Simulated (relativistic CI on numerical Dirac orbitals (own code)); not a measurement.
**Level scheme of Po70+**

These numbers are calculated, not measured: Dirac-Coulomb-Breit CI, orbitals from a KLI potential per configuration, model QED (radiative potential, 1s self-energy scaled to tabulated hydrogen-like ionisation energies), unscaled Slater integrals (own radial code, finite nucleus).

Configuration list (outside the closed core [Ne]): 3s2.3p2, 3s2.3p.3d, 3s.3p3, 3s2.3d2, 3p4, 3s.3p2.3d, 3p2.3d2, 3s.3p.3d2, 3p3.3d, 3s2.3d.4s, 3s2.3d.4p, 3s2.3p.4s, 3s.3p.3d.4s, 3p3.4s, 3s.3p.3d.4p, 3s2.3p.4p, 3p3.4p, 3s2.3p.4d, 3p2.3d.4s, 3s2.3p.4f, 3s.3p2.4s, 3p2.3d.4p, 3s.3p2.4p, 3s.3p2.4d, 3s.3p2.4f, 3s2.4s2, 3s2.3p.5s, 3s2.3p.5p, 3s2.4s.4p, 3s2.3p.5d, 3s2.3p.5f, 3s2.3p.5g, 3s2.4p2, 3s.3p.4s2, 3s.3p.4s.4p, 3s.3p2.5s. Levels of other configurations are missing.

The lowest level is 3s2.3p2 3P_0, with 68 % of that term; Hund's rules for 3s2.3p2 give 3P with J = 0, in agreement.

| No. | Configuration | Term | J | E (Ry) | % | Next component (%) |
| --- | --- | --- | --- | --- | --- | --- |
| 1 | 3s2.3p2 | 3P | 0 | 0.000 | 68 | 32 1S |
| 2 | 3s2.3p2 | 3P | 1 | 47.829 | 100 |  |
| 3 | 3s2.3p2 | 1D | 2 | 48.614 | 65 | 34 3P |
| 4 | 3s.3p3(2P°) | 3P° | 2 | 63.190 | 47 | 25 5S° |
| 5 | 3s.3p3(2D°) | 3D° | 1 | 65.446 | 25 | 24 1P° |
| 6 | 3s2.3p.3d | 3F° | 2 | 66.816 | 74 | 19 1D° |
| 7 | 3s2.3p.3d | 3D° | 1 | 70.943 | 40 | 24 1P° |
| 8 | 3s2.3p.3d | 3P° | 2 | 79.309 | 47 | 34 3D° |
| 9 | 3s2.3p.3d | 3F° | 3 | 79.461 | 49 | 29 1F° |
| 10 | 3s.3p2(1S)<2S>.3d | 3D | 1 | 82.610 | 46 | 36 5F |
| 11 | 3s.3p2(1S)<2S>.3d | 3D | 2 | 83.270 | 30 | 16 5F |
| 12 | 3s.3p2(1S)<2S>.3d | 3D | 3 | 94.701 | 37 | 18 5D |
| 13 | 3s.3p2(3P)<4P>.3d | 3F | 2 | 95.944 | 26 | 25 3D |
| 14 | 3s2.3p2 | 3P | 2 | 97.096 | 64 | 34 1D |
| 15 | 3s2.3p2 | 1S | 0 | 98.863 | 67 | 31 3P |
| 16 | 3s.3p3(2D°) | 3D° | 2 | 110.086 | 49 | 45 5S° |
| 17 | 3s.3p3(2D°) | 3D° | 3 | 111.775 | 95 | 3 3s2.3p.3d 3F° |
| 18 | 3s.3p3(2P°) | 3P° | 0 | 112.661 | 83 | 16 3s2.3p.3d 3P° |
| 19 | 3s.3p3(2D°) | 1D° | 2 | 113.887 | 52 | 15 3s2.3p.3d 3D° |
| 20 | 3s.3p3(2P°) | 3P° | 1 | 114.024 | 30 | 19 3D° |
| 21 | 3s.3p3(2P°) | 3P° | 1 | 115.113 | 30 | 30 3S° |
| 22 | 3s2.3p.3d | 3F° | 3 | 117.919 | 47 | 38 1F° |
| 23 | 3s2.3p.3d | 3P° | 1 | 118.570 | 42 | 31 3D° |
| 24 | 3s2.3p.3d | 3D° | 2 | 118.611 | 36 | 24 3s.3p3 1D° |
| 25 | 3s2.3p.3d | 3P° | 0 | 118.634 | 83 | 17 3s.3p3 3P° |
| 26 | 3s2.3p.3d | 3F° | 4 | 126.541 | 99 |  |
| 27 | 3s2.3p.3d | 3P° | 2 | 127.465 | 43 | 43 1D° |
| 28 | 3s.3p2(3P)<4P>.3d | 5F | 2 | 127.916 | 30 | 19 3F |
| 29 | 3s.3p2(3P)<4P>.3d | 5D | 0 | 128.384 | 76 | 16 3P |
| 30 | 3s.3p2(3P)<4P>.3d | 5D | 1 | 128.608 | 50 | 23 5F |

Energies count from the lowest computed level; ° marks odd parity. Percentages are summed over parent terms; the parents shown are those of the largest component, closed shells are left out there, and <> holds an intermediate term.

The mean weight of the leading LS term, summed over parents, in these 30 levels is 54 %, and that of the leading jj configuration (from the same eigenvectors) 92 %, so the LS labels are nominal.

At this charge energies of transitions that change n are usually good to better than 1 %, and those within a shell (Δn = 0) to a few per cent.

LS names give the leading component of a level, which can be under half, so a name can repeat, a term be missing and a line seem to break the LS rules.

The calculation behind this took 2.9 s on one thread (processor not recorded).
